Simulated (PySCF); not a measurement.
C3H9OSi, charge +1, singlet, at a GFN2-xTB geometry (a state made from the parent by changing its charge); PBE0/6-31G (PySCF).

Input for PySCF:
```python
from pyscf import gto, scf, dft

mol = gto.M(
    atom='''
C     1.408888   -1.600423   -0.321622
C     1.795866   -0.141705   -0.207554
O     0.683389    0.703441    0.057826
Si   -0.853662    0.906145    0.229183
C    -2.178152   -0.408533    0.076206
H     2.298401   -2.188418   -0.528433
H     0.702851   -1.748421   -1.135265
H     0.973138   -1.956196    0.608789
H     2.502123    0.016562    0.611932
H     2.244314    0.221441   -1.136375
H    -0.990766    2.313676    0.509920
H    -2.572683   -0.462887   -0.941365
H    -1.802359   -1.403641    0.331702
H    -3.030473   -0.201705    0.725748
''',
    basis='6-31g',
    charge=1,
    spin=0,
    verbose=4,
)

mf = dft.RKS(mol)
mf.xc = 'pbe0'
mf.kernel()
```

### Question
What does PySCF print? Leave out banner, timings and long lists.

### Answer

```
PySCF version 2.14.0

[INPUT] verbose = 4
[INPUT] num. atoms = 14
[INPUT] num. electrons = 48
[INPUT] charge = 1
[INPUT] spin (= nelec alpha-beta = 2S) = 0
[INPUT] symmetry False subgroup None
[INPUT] Mole.unit = angstrom
[INPUT] Symbol           X                Y                Z      unit          X                Y                Z       unit  Magmom
[INPUT]  1 C      1.408888000000  -1.600423000000  -0.321622000000 AA    2.662412460186  -3.024361153455  -0.607777495635 Bohr   0.0
[INPUT]  2 C      1.795866000000  -0.141705000000  -0.207554000000 AA    3.393694896418  -0.267783640481  -0.392220216058 Bohr   0.0
[INPUT]  3 O      0.683389000000   0.703441000000   0.057826000000 AA    1.291418046540   1.329310834790   0.109275302879 Bohr   0.0
[INPUT]  4 Si    -0.853662000000   0.906145000000   0.229183000000 AA   -1.613187382948   1.712365879144   0.433093102406 Bohr   0.0
[INPUT]  5 C     -2.178152000000  -0.408533000000   0.076206000000 AA   -4.116110737674  -0.772015482847   0.144008469049 Bohr   0.0
[INPUT]  6 H      2.298401000000  -2.188418000000  -0.528433000000 AA    4.343348414426  -4.135510666068  -0.998593645182 Bohr   0.0
[INPUT]  7 H      0.702851000000  -1.748421000000  -1.135265000000 AA    1.328195896377  -3.304036840438  -2.145339928804 Bohr   0.0
[INPUT]  8 H      0.973138000000  -1.956196000000   0.608789000000 AA    1.838964301407  -3.696674685970   1.150444477648 Bohr   0.0
[INPUT]  9 H      2.502123000000   0.016562000000   0.611932000000 AA    4.728327199975   0.031297644075   1.156383886857 Bohr   0.0
[INPUT] 10 H      2.244314000000   0.221441000000  -1.136375000000 AA    4.241138797527   0.418462842750  -2.147437524803 Bohr   0.0
[INPUT] 11 H     -0.990766000000   2.313676000000   0.509920000000 AA   -1.872276393531   4.372213980979   0.963609145438 Bohr   0.0
[INPUT] 12 H     -2.572683000000  -0.462887000000  -0.941365000000 AA   -4.861666275324  -0.874729656622  -1.778922033251 Bohr   0.0
[INPUT] 13 H     -1.802359000000  -1.403641000000   0.331702000000 AA   -3.405964888145  -2.652497067211   0.626825934970 Bohr   0.0
[INPUT] 14 H     -3.030473000000  -0.201705000000   0.725748000000 AA   -5.726763997889  -0.381167207955   1.371464955451 Bohr   0.0

nuclear repulsion = 235.083408943352
number of shells = 45
number of NR pGTOs = 170
number of NR cGTOs = 67
basis = 6-31g
ecp = {}

******** <class 'pyscf.dft.rks.RKS'> ********
method = RKS
initial guess = minao
damping factor = 0
level_shift factor = 0
DIIS = <class 'pyscf.scf.diis.CDIIS'>
diis_start_cycle = 1
diis_space = 8
diis_damp = 0
SCF conv_tol = 1e-09
SCF conv_tol_grad = None
SCF max_cycles = 50
direct_scf = True
direct_scf_tol = 1e-13
XC library pyscf.dft.libxc version 7.1.2
    S. Lehtola, C. Steigemann, M. J. T. Oliveira, and M. A. L. Marques,  SoftwareX 7, 1–5 (2018)
XC functionals = pbe0
    C. Adamo and V. Barone,  J. Chem. Phys. 110, 6158 (1999)
    M. Ernzerhof and G. E. Scuseria,  J. Chem. Phys. 110, 5029 (1999)
radial grids:
    Treutler-Ahlrichs [JCP 102, 346 (1995); DOI:10.1063/1.469408] (M4) radial grids

becke partition: Becke, JCP 88, 2547 (1988); DOI:10.1063/1.454033
pruning grids: <function nwchem_prune>
grids dens level: 3
symmetrized grids: False
atomic radii adjust function: <function treutler_atomic_radii_adjust>
small_rho_cutoff = 0
Set gradient conv threshold to 3.16228e-05
Initial guess from minao.
tot grids = 163888
init E= -484.376158160492
  HOMO = -0.362246698923335  LUMO = -0.101793208982139  gap/eV = 7.08730
cycle= 1 E= -483.627476608687  delta_E= 0.749  |g|= 0.646  |ddm|= 3.15
  HOMO = -0.4087177599808  LUMO = -0.274612706895722  gap/eV = 3.64918
cycle= 2 E= -483.360001147933  delta_E= 0.267  |g|=  1.3  |ddm|= 1.66
  HOMO = -0.52003660487079  LUMO = -0.29517192915521  gap/eV = 6.11888
cycle= 3 E= -483.722334470383  delta_E= -0.362  |g|= 0.187  |ddm|= 1.18
  HOMO = -0.50871432964356  LUMO = -0.279122978667863  gap/eV = 6.24750
cycle= 4 E= -483.731092597185  delta_E= -0.00876  |g|= 0.0426  |ddm|= 0.218
  HOMO = -0.50491431922321  LUMO = -0.275116278782346  gap/eV = 6.25312
cycle= 5 E= -483.73154222352  delta_E= -0.00045  |g|= 0.00909  |ddm|= 0.0406
  HOMO = -0.506204747593687  LUMO = -0.276620926558703  gap/eV = 6.24729
cycle= 6 E= -483.731565338492  delta_E= -2.31e-05  |g|= 0.00232  |ddm|= 0.0121
  HOMO = -0.506430724111701  LUMO = -0.276688846940512  gap/eV = 6.25159
cycle= 7 E= -483.731566643067  delta_E= -1.3e-06  |g|= 0.00058  |ddm|= 0.00247
  HOMO = -0.50642908673361  LUMO = -0.276604176042459  gap/eV = 6.25385
cycle= 8 E= -483.731566744685  delta_E= -1.02e-07  |g|= 4.32e-05  |ddm|= 0.00081
  HOMO = -0.50643387272579  LUMO = -0.276609077782864  gap/eV = 6.25385
cycle= 9 E= -483.731566745472  delta_E= -7.87e-10  |g|= 1.47e-05  |ddm|= 8.99e-05
  HOMO = -0.50643142552044  LUMO = -0.276609539997361  gap/eV = 6.25377
Extra cycle  E= -483.73156674548  delta_E= -7.62e-12  |g|= 1.5e-05  |ddm|= 2.83e-05
converged SCF energy = -483.73156674548
```
